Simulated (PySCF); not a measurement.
A species of formula C5H14SSi2 has this rotational fingerprint, computed with PBE0/pcSseg-1 in PySCF (dipole) on a GFN2-xTB geometry, gas phase:

- Rotational constants: A = 2265, B = 510.0, C = 499.7 MHz
- Dipole components: |μa| = 1.32 D, |μb| = 1.13 D, |μc| = 1.24 D
- Inertial defect: -202.71 u·Å²
- κ: -0.99

Question: Which structure is it? (One computed conformer of each.)
A. `[CH3:1][CH2:2][CH2:3]/[CH:4]=[CH:5]\[SiH2:6][S:7][SiH3:8]` with C1–C2–C3–C4 -61°, C2–C3–C4–C5 -94°, C4–C5–Si6–S7 -65°, C5–Si6–S7–Si8 -56°
B. `[CH3:1][CH2:2][Si:3]1([CH2:4][SiH3:5])[CH2:6][S:7][CH2:8]1` with C1–C2–Si3–C4 50°, C2–Si3–C4–Si5 58°
C. `[CH3:1][S:2][C@H:3]1[CH2:4][C@H:5]([SiH2:6][SiH3:7])[CH2:8]1` with C1–S2–C3–C4 69°, C4–C5–Si6–Si7 -171°, S2–C3–C4–C5 132°, C3–C4–C5–Si6 103°, C4–C5–C8–C3 14°, S2–C3–C8–C5 -134°

Answer: A. It is CCC/C=C\[SiH2]S[SiH3], a near-prolate asymmetric top, point group C1. The candidates at the same level (rigid rotor, commonest isotopes):

```
                        SMILES  A (MHz)  B (MHz)  C (MHz)  μa (D)  μb (D)  μc (D)  Δ (u·Å²)  point group                        rotor
          CC[Si]1(C[SiH3])CSC1     1516    775.8    600.4    2.34    1.15    0.34   -143.02           C1               asymmetric top
CS[C@H]1C[C@H]([SiH2][SiH3])C1     3596    434.7    410.2    0.04    1.33    0.15    -71.18           C1  near-prolate asymmetric top
         CCC/C=C\[SiH2]S[SiH3]     2265    510.0    499.7    1.32    1.13    1.24   -202.71           C1  near-prolate asymmetric top
```

`CS[C@H]1C[C@H]([SiH2][SiH3])C1` has A 59 % too high; `CC[Si]1(C[SiH3])CSC1` has B 52 % too high. No structure here is proved a minimum.

Cost: 3 timed runs behind this (PBE0/pcSseg-1 NMR shielding; inputs of 22 atoms) needed 45 s to 1.9 min of wall time each, on one thread of Arm Neoverse N1 or Arm Neoverse V1. The hosts were shared with other jobs, which can slow a run.
